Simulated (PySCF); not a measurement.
# [HfO(CH3)3]− at several levels of theory

Computed with PySCF 2.14.0 (density fitting, no spin-orbit coupling) at the geometry relaxed with TPSS:

```xyz
14
[HfO(CH3)3]− (singlet)
Hf    0.0251   -0.0242    0.0009
O     1.1446    0.9571    1.0426
C    -1.3151   -1.3283    1.3959
H    -0.7218   -2.0714    1.9767
H    -1.8647   -0.7286    2.1559
H    -2.0879   -1.9139    0.8448
C     1.3201   -1.3633   -1.4006
H     1.9234   -0.7543   -2.1117
H     2.0559   -1.9874   -0.8461
H     0.7227   -2.0671   -2.0264
C    -1.2815    1.4380   -1.2594
H    -1.9124    0.9203   -2.0197
H    -1.9834    2.0265   -0.6259
H    -0.6793    2.1905   -1.8153
```

```
level                                                           basis    state  HOMO (eV)  gap (eV)  charge on Hf1 (e)  dipole about the centre of mass (D)  largest force component (eV/Å)
 TPSS      Hf def2-SVP with ECP60, O def2-SVP, C def2-SVP, H def2-SVP  singlet      -1.01      4.88               0.96                                 2.76                            0.02
  PBE                                                        the same  singlet      -0.90      4.55               0.82                                 2.75                            0.12
 TPSS  Hf def2-TZVP with ECP60, O def2-TZVP, C def2-TZVP, H def2-TZVP  singlet      -1.17      4.68               1.37                                 2.61                            0.24
 TPSS         Hf x2c-SVPall, O x2c-SVPall, C x2c-SVPall, H x2c-SVPall  singlet      -1.22      4.79               0.66                                 2.79                            0.65
```

Charges are Mulliken's, which hang on the basis. The relaxation used the grid (50, 194), these runs (75, 302) or, all-electron (x2c bases, spin-free X2C Hamiltonian), (99, 590).

Task: A further run in the first row's basis gives HOMO (eV) -1.18, gap (eV) 5.22, charge on Hf1 (e) 1.02, dipole about the centre of mass (D) 2.89, largest force component (eV/Å) 0.25. Which level was it?
A. r2SCAN
B. wB97X
C. B3LYP

Result: A. The others give HOMO -4.74 eV (wB97X); -2.01 eV (B3LYP).

In the first row's basis the gap widens with exact exchange: 4.6 to 5.2 eV for PBE, TPSS, r2SCAN (none); 6.0 eV for B3LYP (a fixed share); 10.6 eV for wB97X (rising or full at long range).

No frequency check is given that shows the relaxed geometry to be a minimum.

Cost: 7 timed runs behind this (inputs of 14 atoms) took 6.2 to 87 s of wall time each (median 10 s), on 4 threads of Intel Xeon Platinum 8559C (Emerald Rapids). The hosts were shared, so the times are rough.
